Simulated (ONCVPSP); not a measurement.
Cd (Z = 48): ONCV pseudisation with PBE, fully relativistic reference atom.

ONCVPSP 4.0.1 was run on this input:

```
# ATOM AND REFERENCE CONFIGURATION
# atsym  z   nc   nv     iexc    psfile
  Cd 48.00    8    2        4      upf
#
#   n    l    f
    1    0    2.00
    2    0    2.00
    2    1    6.00
    3    0    2.00
    3    1    6.00
    3    2   10.00
    4    0    2.00
    4    1    6.00
    4    2   10.00
    5    0    0.50
#
# PSEUDOPOTENTIAL AND OPTIMIZATION
# lmax
    2
#
#   l,   rc,      ep,       ncon, nbas, qcut
    0    1.95    0.00    4    7    3.60
    1    1.60    0.16    4    7    4.30
    2    1.60    0.00    4    8    9.30
#
# LOCAL POTENTIAL
# lloc, lpopt,  rc(5),   dvloc0
    4    5    1.50    3.00
#
# VANDERBILT-KLEINMAN-BYLANDER PROJECTORs
# l, nproj, debl
    0    2    1.10
    1    2    3.50
    2    2    2.50
#
# MODEL CORE CHARGE
# icmod, fcfact, rcfact
    0    0.00    0.00
#
# LOG DERIVATIVE ANALYSIS
# epsh1, epsh2, depsh
   -2.00    5.00    0.02
#
# OUTPUT GRID
# rlmax, drl
    6.00    0.01
#
# TEST CONFIGURATIONS
# ncnf
    4
# nvcnf
#   n    l    f
    2
    4    2   10.00
    5    0    2.00
#
    2
    4    2   10.00
    5    0    1.00
#
    2
    4    2   10.00
    5    0    0.00
#
    2
    4    2    9.00
    5    0    2.00
#
```

Command:

```bash
oncvpspr.x < Cd.dat > Cd.out
```

The program printed (shortened: citation, most of the input echo, consistency checks and plot data are left out):

```
ONCVPSP  (Optimized Norm-Conservinng Vanderbilt PSeudopotential)
relativistic version 4.0.1

#   n    l    f        energy (Ha)
    1    0    2.00    -9.7471513D+02
    2    0    2.00    -1.4509296D+02
    2    1    6.00    -1.2803123D+02    -1.3510429D+02
    3    0    2.00    -2.7452097D+01
    3    1    6.00    -2.2186822D+01    -2.3449947D+01
    3    2   10.00    -1.4849975D+01    -1.5106622D+01
    4    0    2.00    -4.3946055D+00
    4    1    6.00    -2.8990246D+00    -3.1127292D+00
    4    2   10.00    -9.2113560D-01    -9.4724404D-01
    5    0    0.50    -6.2830953D-01

Reference configufation results
  iterations    22
  all-electron total energy (Ha)   -5.59541765D+03

Begin loop to  construct optimized pseudo wave functions
and semi-local pseudopoentials for all angular momenta

   Wellstate for l =  0  n =  6 kap= -1
     eigenvalue =   0.4717
     asymptotic potential =   0.9717
     half-point radius =  3.5302

Calculating optimized projector #   1

 for l=   0

    Fraction of norm inside rc  0.252650
    Optimizing pswf for qcut=   3.60 a_B^-1,  ecut=   6.46 Ha
    Residual kinetic energy error=  3.42D-04 Ha
 ERROR pspot:  first pseudo wave function has node,          program will stop
 ERROR pspot: try changing psp parameters for this l
```

The run stopped because the optimised pseudo-wave of the first projector has a node, so the radial equation cannot be inverted for a potential.

The run took about 0.22 s on one core of a shared server CPU.
